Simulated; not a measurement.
Reactions of `C[SiH2][TeH]`.

Isolated molecules relaxed with PBE0-D4/def2-TZVP; ΔE leaves out vibrations. CBS: MP2 limit from def2 TZ/QZ plus the TZ coupled-cluster correction, frozen cores. This one scheme is used for every species, atoms too. Functionals use def2-TZVPP. No spin–orbit coupling; open shells (•) take unrestricted orbitals. Spin–orbit coupling would lower the free atoms: a little for Cl. def2 core potentials past Kr. Bonds to Ga, Ge, Sb, Se, Te are less sure, by a few kJ/mol each and by 10 to 20 or more in all where they break to atoms, as the def2 sets lack core-valence functions. Scalar relativity is left out up to krypton. Each species was taken in one conformer, which may not be the lowest.

```json
{"reaction": "`C[SiH2][TeH]` + `[OH]`• → `C[SiH2][Te]`• + H₂O", "CCSD/CBS(def2) (kJ/mol)": "-211", "B2PLYP (kJ/mol)": "-212", "PBE-D4 (kJ/mol)": "-216", "r2SCAN-D4 (kJ/mol)": "-206", "CCSD(T)/CBS(def2) (kJ/mol)": "-212"}
{"reaction": "`C[SiH2][TeH]` + H₂O → `C[SiH2]O` + H₂Te", "CCSD/CBS(def2) (kJ/mol)": "-26", "B2PLYP (kJ/mol)": "-35", "PBE-D4 (kJ/mol)": "-16", "r2SCAN-D4 (kJ/mol)": "-28", "CCSD(T)/CBS(def2) (kJ/mol)": "-22"}
{"reaction": "`C[SiH2][TeH]` + `OC(=S)S` → `CSC(O)=S` + `[SiH3][TeH]`", "CCSD/CBS(def2) (kJ/mol)": "56", "B2PLYP (kJ/mol)": "54", "PBE-D4 (kJ/mol)": "50", "r2SCAN-D4 (kJ/mol)": "52", "CCSD(T)/CBS(def2) (kJ/mol)": "54"}
{"reaction": "`C[SiH2][TeH]` + `[CH3][GeH2][SeH]` → `[CH3][GeH2][Se]C` + `[SiH3][TeH]`", "CCSD/CBS(def2) (kJ/mol)": "54", "B2PLYP (kJ/mol)": "52", "PBE-D4 (kJ/mol)": "52", "r2SCAN-D4 (kJ/mol)": "56", "CCSD(T)/CBS(def2) (kJ/mol)": "53"}
{"reaction": "`C[SiH2][TeH]` + `[SH][SbH2]` → `C[SiH2][S][SbH2]` + H₂Te", "CCSD/CBS(def2) (kJ/mol)": "-2", "B2PLYP (kJ/mol)": "-3", "PBE-D4 (kJ/mol)": "-2", "r2SCAN-D4 (kJ/mol)": "-4", "CCSD(T)/CBS(def2) (kJ/mol)": "-3"}
{"reaction": "`C[SiH2][TeH]` + `[F][GaH][Cl]` → `C[SiH2][Ga]([F])[Cl]` + H₂Te", "CCSD/CBS(def2) (kJ/mol)": "34", "B2PLYP (kJ/mol)": "30", "PBE-D4 (kJ/mol)": "23", "r2SCAN-D4 (kJ/mol)": "30", "CCSD(T)/CBS(def2) (kJ/mol)": "34"}
{"reaction": "`C[SiH2][TeH]` + CH₃OH → `OC[SiH2][TeH]` + CH₄", "CCSD/CBS(def2) (kJ/mol)": "17", "B2PLYP (kJ/mol)": "15", "PBE-D4 (kJ/mol)": "9", "r2SCAN-D4 (kJ/mol)": "11", "CCSD(T)/CBS(def2) (kJ/mol)": "15"}
{"reaction": "`C[SiH2][TeH]` + Cl• → `C[SiH2][Te]`• + HCl", "CCSD/CBS(def2) (kJ/mol)": "-133", "B2PLYP (kJ/mol)": "-136", "PBE-D4 (kJ/mol)": "-143", "r2SCAN-D4 (kJ/mol)": "-143", "CCSD(T)/CBS(def2) (kJ/mol)": "-133"}
{"reaction": "`C[SiH2][TeH]` + `C=N` → `C=N[SiH2]C` + H₂Te", "CCSD/CBS(def2) (kJ/mol)": "25", "B2PLYP (kJ/mol)": "19", "PBE-D4 (kJ/mol)": "29", "r2SCAN-D4 (kJ/mol)": "23", "CCSD(T)/CBS(def2) (kJ/mol)": "27"}
{"reaction": "`C[SiH2][TeH]` + `O=CO` → `O=C(O)[TeH]` + `C[SiH3]`", "CCSD/CBS(def2) (kJ/mol)": "90", "B2PLYP (kJ/mol)": "80", "PBE-D4 (kJ/mol)": "77", "r2SCAN-D4 (kJ/mol)": "77", "CCSD(T)/CBS(def2) (kJ/mol)": "87"}
```

Largest T1 diagnostic: 0.017, for `OC(=S)S`.

Wall-clock times of runs on species here (2 to 12 atoms): PBE-D4/def2-TZVPP single point (24 runs), 0.25 to 5.5 s each on 2 to 4 threads; PBE0-D4/def2-TZVPP single point (24 runs), 0.2 to 8.5 s each on 2 to 4 threads; r2SCAN-D4/def2-TZVPP single point (24 runs), 0.45 to 11 s each on 2 to 4 threads; PBE0-D4/def2-TZVP relaxation (24 runs), 0.65 to 59 s each on 2 to 4 threads, plus one NVIDIA H100 GPU for one of the runs; CCSD(T)/def2-TZVPP single point (24 runs), 0.25 s to 3.1 min each on 2 to 4 threads, plus one NVIDIA H100 GPU for 2 of the runs; PBE0-D4/def2-TZVP vibrational analysis (21 runs), 0.8 s to 7.1 min each on 2 to 4 threads, plus one NVIDIA H100 GPU for one of the runs. They ran on various AMD EPYC, Arm Neoverse and Intel Xeon processors (where recorded). Some hosts and some GPUs were shared, so the times are rough. The program was a development build.
